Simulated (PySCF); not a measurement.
Someone meant to run CAMB3LYP/STO-3G in PySCF on Cl$_{4}$Ti, triplet, at a GFN2-xTB geometry (such geometries of metal compounds can be far from the true shape) (the triplet is an excited state; the ground state of this d$^0$ molecule is a closed-shell singlet).

The PySCF input:
```python
from pyscf import gto, scf, dft

mol = gto.M(
    atom='''
Ti    0.00025670    0.01043179    0.01991298
Cl    1.75167063   -0.53833503   -1.18923378
Cl    0.62939803    0.50034952    2.06805868
Cl   -0,97459407    1.75765139   -0.88960055
Cl   -1.40385797   -1.67884312    0.09210325
''',
    basis='sto-3g',
    charge=0,
    spin=2,
    verbose=5,
)

mf = dft.UKS(mol)
mf.xc = 'camb3lyp'
mf.kernel()
```

Output, abridged:

```
PySCF version 2.14.0

[INPUT] verbose = 5
[INPUT] max_memory = 4000
[INPUT] num. atoms = 5
[INPUT] num. electrons = 90
[INPUT] charge = 0
[INPUT] spin (= nelec alpha-beta = 2S) = 2
[INPUT] symmetry False subgroup None
[INPUT] Mole.unit = angstrom
[INPUT] Symbol           X                Y                Z      unit          X                Y                Z       unit  Magmom
[...]
[INPUT] ---------------- BASIS SET ----------------
[INPUT] l, kappa, [nprim/nctr], expnt,             c_1 c_2 ...
[INPUT] Ti
[...]
                                188.2662926       0.5353281423
                                50.95220601       0.4446345422
[...]
                                17.48676162       0.3995128261
                                5.687237606       0.7001154689
[...]
                                1.645810296       0.2175436044
                                0.635004777       0.9166769611
[...]
                                0.2628702203      0.0196064117
                                0.1160862609      1.131034442
[...]
                                17.48676162       0.6076837186
                                5.687237606       0.3919573931
[...]
                                1.645810296       0.5777664691
                                0.635004777       0.4846460366
[...]
                                0.2628702203      0.5715227604
                                0.1160862609      0.5498949471
[...]
                                0.502076728       0.6555473627
                                0.19371681        0.286573259
[INPUT] Cl
[...]
                                109.5358542       0.5353281423
                                29.64467686       0.4446345422
[...]
                                9.053563477       0.3995128261
                                2.944499834       0.7001154689
[...]
                                0.5940934274      0.2255954336
                                0.232524141       0.900398426
[...]
                                9.053563477       0.6076837186
                                2.944499834       0.3919573931
[...]
                                0.5940934274      0.5951670053
                                0.232524141       0.462001012

nuclear repulsion = 397.990287574117
number of shells = 28
number of NR pGTOs = 162
number of NR cGTOs = 54
basis = sto-3g
ecp = {}

******** <class 'pyscf.dft.uks.UKS'> ********
method = UKS
initial guess = minao
damping factor = 0
level_shift factor = 0
[...]
  4.03062165e-01  4.05832765e-01]
multiplicity <S^2> = 2.0019909  2S+1 = 3.001327
nelec by numeric integration = [46.00000014 44.00000013]
E1 = -4458.888044799601  E2 = 1399.300991441706  Ecoul = 1553.6622931161514  Exc = -154.36130167444549
cycle= 12 E= -2661.59676578378  delta_E= -2.11e-10  |g|= 2.23e-06  |ddm|= 7.32e-05
  alpha mo_energy =
[-1.77456219e+02 -1.00554291e+02 -1.00538063e+02 -1.00537772e+02
 -1.00537679e+02 -2.00038211e+01 -1.70131476e+01 -1.70130958e+01
 -1.70124381e+01 -9.35545947e+00 -9.33672313e+00 -9.33635201e+00
 -9.33617121e+00 -7.14434531e+00 -7.11913641e+00 -7.11913640e+00
 -7.11138418e+00 -7.11109984e+00 -7.11097449e+00 -7.10412788e+00
 -7.10412259e+00 -7.10384002e+00 -7.10379232e+00 -7.10366891e+00
 -7.10365196e+00 -2.71744686e+00 -1.83804506e+00 -1.83798976e+00
 -1.82925955e+00 -8.45260961e-01 -8.39083279e-01 -8.32894298e-01
 -8.32581828e-01 -4.21890248e-01 -4.11880567e-01 -3.97525967e-01
 -3.97477991e-01 -3.75996135e-01 -3.75704562e-01 -3.72084175e-01
 -3.50575556e-01 -3.50575556e-01 -3.48966839e-01 -3.48484983e-01
 -3.31607884e-01 -2.06939534e-01  5.83795048e-02  5.87836250e-02
  7.78769220e-02  7.79764980e-02  9.82326999e-02  2.99251995e-01
  3.95747466e-01  3.98549735e-01]
  beta  mo_energy =
[-1.77455194e+02 -1.00549464e+02 -1.00538117e+02 -1.00537826e+02
 -1.00537733e+02 -2.00022468e+01 -1.70121811e+01 -1.70121246e+01
 -1.70106791e+01 -9.34908758e+00 -9.33678877e+00 -9.33641768e+00
 -9.33623677e+00 -7.12485131e+00 -7.11593154e+00 -7.11593153e+00
 -7.11134942e+00 -7.11106455e+00 -7.11094011e+00 -7.10438864e+00
 -7.10421172e+00 -7.10406585e+00 -7.10392425e+00 -7.10390884e+00
 -7.10374849e+00 -2.70151360e+00 -1.82574687e+00 -1.82553489e+00
 -1.80029568e+00 -8.45287058e-01 -8.33167880e-01 -8.32853204e-01
 -7.81038996e-01 -4.20201273e-01 -3.96300609e-01 -3.96242610e-01
 -3.75792002e-01 -3.75507360e-01 -3.70128034e-01 -3.49599208e-01
 -3.49126001e-01 -3.32394373e-01 -3.30352798e-01 -3.30352795e-01
 -1.06594909e-01  5.86717240e-02  7.73927121e-02  7.76288977e-02
  8.64878841e-02  8.65138444e-02  1.26783796e-01  3.21738832e-01
  4.03062098e-01  4.05832817e-01]
multiplicity <S^2> = 2.001991  2S+1 = 3.001327
nelec by numeric integration = [46.00000014 44.00000013]
E1 = -4458.888041518879  E2 = 1399.3009881609507  Ecoul = 1553.6622898206524  Exc = -154.3613016597016
Extra cycle  E= -2661.59676578381  delta_E= -3.37e-11  |g|= 1.64e-06  |ddm|= 1.32e-05
converged SCF energy = -2661.59676578381  <S^2> = 2.001991  2S+1 = 3.001327
```

**Question.** Why isn't this the intended calculation, and what should change?

**Answer.** A coordinate of atom 4 has a decimal comma. PySCF reads the comma as a separator and puts that Cl at (0, 97459407, 1.758) Å, so it computes TiCl$_3$ and a far-off Cl atom, whose energy only happens to lie close to that of the intended triplet. The run ends without an error, but with the wrong result: -2661.59677 Eh against -2661.59848 Eh for the correct input (1.08 kcal/mol). Signs: nuclear repulsion 397.99 Eh in place of 615.86 Eh. Mend: use a decimal point.
```diff
     atom='''
-Ti    0.00025670    0.01043179    0.01991298
-Cl    1.75167063   -0.53833503   -1.18923378
-Cl    0.62939803    0.50034952    2.06805868
-Cl   -0,97459407    1.75765139   -0.88960055
-Cl   -1.40385797   -1.67884312    0.09210325
+Ti    0.000257    0.010432    0.019913
+Cl    1.751671   -0.538335   -1.189234
+Cl    0.629398    0.500350    2.068059
+Cl   -0.974594    1.757651   -0.889601
+Cl   -1.403858   -1.678843    0.092103
 ''',
```
